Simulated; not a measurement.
All-electron atom: the rhenium ion Re19+ in [Kr] 4d10 4f9.75 5p0.25 (fractional occupations, a model configuration).

All-electron calculation, scalar-relativistic Kohn-Sham, r2SCAN, spin-polarised, spherical densities, finite nucleus; open shells are filled with parallel spins first (spin-orbit coupling, left out, can overturn this in heavy ions); meta-GGA in the generalised Kohn-Sham scheme; Fermi nuclear charge, rms radius 5.3698 fm. Program: a radial shooting solver on a logarithmic mesh with Libxc functionals.

Energy parts (hartree):
| part | energy |
|---|---|
| total | -16552.1839 |
| kinetic | 18298.6326 |
| electron-nucleus | -39967.9246 |
| Hartree | 5430.3093 |
| exchange-correlation | -313.2012 |

Orbitals (lengths in bohr, moments of r in powers of bohr):
orbital  occ.  eigenvalue (hartree)      <r^2>
1s up       1             -2653.915  0.0004481
1s down     1             -2653.912  0.0004481
2s up       1             -475.7613   0.006875
2s down     1             -475.7591   0.006874
2p up       3             -417.3915   0.005709
2p down     3             -417.3879   0.005709
3s up       1             -124.1298    0.04444
3s down     1             -123.9616    0.04437
3p up       3             -106.8323    0.04529
3p down     3             -106.6626    0.04519
3d up       5             -87.18046    0.03760
3d down     5             -87.05090    0.03749
4s up       1             -39.51252     0.2119
4s down     1             -39.23232     0.2124
4p up       3             -33.69526     0.2371
4p down     3             -33.42508     0.2378
4d up       5             -26.37163     0.2624
4d down     5             -26.10088     0.2635
4f up       7             -18.20872     0.2831
4f down  2.75             -17.91774     0.2861
5p up    0.25             -15.27313     0.9691
5p down     0             -15.09911     0.9789

The highest occupied level is 5p up at -415.60 eV. Spin moment in Bohr magnetons: 4.5. Summed over all electrons, <r^2> = 8.274 bohr^2, which gives a Langevin (diamagnetic) susceptibility term of -6.55 x 10^-6 cm^3/mol.

Time and hardware: the run behind this needed 0.23 s on one thread (processor not recorded).
